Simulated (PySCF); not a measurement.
Polarisability and C₆ of Fr⁸⁰⁺ (francium, charge +80)

[He] 2s2 2p3, high-spin 4S determinant. Computed with PySCF 2.14 in an even-tempered Gaussian basis (18 s from 66 bohr⁻², ratio 2.2; 13 p from 86 bohr⁻², ratio 2.2; 5 d from 320 bohr⁻², ratio 2.4; 5 f from 480 bohr⁻², ratio 2.4; 4 g from 710 bohr⁻², ratio 2.4), with scalar relativity by spin-free X2C-1e. Coupled (time-dependent) response in atomic units; α is the mean over directions.

```
method  mean α (bohr³)  C₆ (like pair)      S(−4)
   UHF       2.932e-05       1.182e-07  2.215e-09
  PBE0       2.920e-05       1.179e-07  2.184e-09
```

S(−4) is the Cauchy moment in α(ω) = α(0) + S(−4) ω² + …

α(iu) at UHF:

```tsv
u (hartree)	α(iu) (bohr³)
0	2.932e-05
20.0	2.847e-05
40.0	2.629e-05
80.0	2.086e-05
120	1.660e-05
160	1.382e-05
200	1.199e-05
300	9.343e-06
400	7.766e-06
600	5.650e-06
1000	3.211e-06
```

A single London oscillator, α(iu) = α/(1 + u²/ω²), gives C₆ = (3/4) ω α². Matching the computed C₆ needs ω = 4 × 1.182e-07 / (3 × 2.932e-05²) = 183 hartree.

For an ion, C₆ is the dispersion term alone; charge-induced terms of lower order in 1/R come first.

Spin-orbit coupling, which splits the p, d and f shells strongly at this Z, is absent. Spin-orbit coupling is strong in this species (close to jj coupling), so the high-spin LS determinant is a model state, not a physical level.
